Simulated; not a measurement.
Ideal-gas functions of CH4N2OSi, SMILES `N#CN[SiH2]O` at 500 K and 1 bar, from a frequency run at PBE0-D4/def2-TZVP.

Molar mass 88.14 g/mol, point group C1 (symmetry number 1), electronic degeneracy 1, moments of inertia 47.425, 232.055, 254.32 u Å². Harmonic wavenumbers (cm⁻¹, unscaled): 52, 155, 246, 308, 353, 500, 551, 608, 734, 822, 858, 909, 921, 960, 1159, 1364, 2264, 2292, 2369, 3601, 3919.

Use S(trans) = R[1.5 ln M + 2.5 ln T − 1.1517]; rotational temperatures θ = 24.2544 K / I; S(rot) = R[ln(√π/σ · √(T³/θAθBθC)) + 1.5]; for each mode x = 1.438777 ν̃/T, S = R[x/(eˣ − 1) − ln(1 − e⁻ˣ)] and H = RT x/(eˣ − 1); 1 cm⁻¹ = 0.0119627 kJ/mol; R = 8.31446 J/(mol·K).

Q: By hand: the entropy, in J/(mol·K).

A: Translation 175.5. Rotation: θ = 0.5114, 0.1045, 0.0954 K, giving 116.7. Vibration, mode by mode: 24.12, 15.10, 11.36, 9.59, 8.53, 5.97, 5.30, 4.65, 3.49, 2.86, 2.63, 2.35, 2.28, 2.09, 1.33, 0.82, 0.09, 0.09, 0.07, 0.00, 0.00, in all 102.7. Electronic 0.0. Sum 394.9 J/(mol·K).

Q: By hand: H − E and G − E in kJ/mol, counted from the electronic energy.

A: Zero-point energy ½ × 24945 × 0.0119627 = 149.2; thermal vibration 26.7; translation, rotation and pV give 4 RT = 16.6. H − E = 192.5 kJ/mol, and G − E = 192.5 − 500 × 394.9/1000 = -4.9 kJ/mol.

Vibration gives 26 % of the entropy, 24.1 J/(mol·K) of it from the mode under 150 cm⁻¹: soft modes count most, and the harmonic formula is weakest for them. The sum counts one conformer and one mirror image; others add a mixing term.

Wall times of runs on this molecule (9 atoms): PBE0-D4/def2-TZVP relaxation, 19 s; PBE0-D4/def2-TZVP vibrational analysis, 65 s. They ran on 2 threads of AMD EPYC 9R45. The hosts were shared, and the program was a development build.
